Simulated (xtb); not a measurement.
The xtb input:
```
$ xtb mol.xyz --gfn 1 --chrg 1 --alpb acetonitrile --json

# file mol.xyz
7

C     -0.73715412     0.12262652     0.07895556
O      0.68944578    -0.10132956    -0.15601806
H     -1.28828874    -0.58933340    -0.53340272
H     -0.97185462     1.13260433    -0.25342893
H     -1.00020091     0.00028268     1.12871617
H      0.93968300    -1.01885832     0.08870637
H      1.22801975     0.55018212     0.34382024
```

Q: What does this run give for the total energy, HOMO-LUMO gap, partial charges in atom order?

A: 
```json
{
 "total_energy": "-9.091993 Ha",
 "HOMO-LUMO gap": "9.02 eV",
 "partial_charges_in_atom_order": "C1 0.15, O2 -0.42, H3 0.10, H4 0.10, H5 0.10, H6 0.49, H7 0.49"
}
```
